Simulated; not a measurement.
Ionisation ladder of plutonium, from Pu I to Pu III. Each ion is in the ground configuration listed by NIST, and IE = E(next ion) - E(this ion). Calculated with a radial shooting solver on a logarithmic mesh with Libxc functionals: scalar-relativistic Kohn-Sham, PBEsol, spin-unpolarised, spherical densities, finite nucleus; Fermi nuclear charge, rms radius 5.8948 fm.

Pu I: configuration [Rn] 5f6 7s2; E (hartree) -29542.0665; IE, Delta-SCF (eV) 6.346; -e(HOMO) (eV) 2.015; HOMO 5f; IE, NIST (eV) 6.026; kind exp.; error (eV) +0.320
Pu II: configuration [Rn] 5f6 7s1; E (hartree) -29541.8333; IE, Delta-SCF (eV) 11.633; -e(HOMO) (eV) 8.160; HOMO 5f; IE, NIST (eV) 11.5; kind semi-emp.; error (eV) +0.133
Pu III: configuration [Rn] 5f6; E (hartree) -29541.4058; IE, Delta-SCF (eV) 21.697; -e(HOMO) (eV) 15.236; HOMO 5f; IE, NIST (eV) 21.1; kind semi-emp.; error (eV) +0.597

Reference values: NIST Atomic Spectra Database (exp. = measured, semi-emp. = semi-empirical, theory = theoretical value adopted there). The ionisation energy per charge of the ion left behind rises most, in proportion, at Pu III ([Rn] 5f6), from 5.816 to 7.232 eV. Against the entries that are not theoretical the mean signed error is +3.1 % and the largest +5.3 %. Spin polarisation and multiplet splitting are left out, so open shells lie too high by an amount that depends on their filling. Spin-orbit splitting is averaged out at the scalar-relativistic level.

Beside tabulated values, note that spin-unpolarised runs miss the spin-polarisation part of the exchange energy of open shells, and scalar-relativistic runs lack spin-orbit coupling.

Timing: 4 timed runs behind this needed 0.17 to 3.4 s of wall time each, on one thread (processor not recorded).
